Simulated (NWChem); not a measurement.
```
              SMILES           formula       geometry optimised at
-  -----------------  ----------------  --------------------------
A  O1C([SiH2]C1=C)=O          C3H4O2Si               PBE0/def2-SVP
B    C1=C(OC1)[SiH3]           C3H6OSi  B3LYP/6-31G* (spherical d)
C             F[SiH]     SiHF, singlet         PBE-D3(BJ)/def2-SVP
D      [NH2][Pb][Br]  PbNH2Br, singlet               PBE0/def2-SVP
```

**Question.** Rank by dipole moment, lowest first, as NWChem gives it at B3LYP/def2-SVP; def2 core potentials past Kr. Flexible species stand in one conformer each, which need not be the lowest.

**Answer.** C (1.09 D), B (1.49 D), A (3.67 D), D (3.98 D)
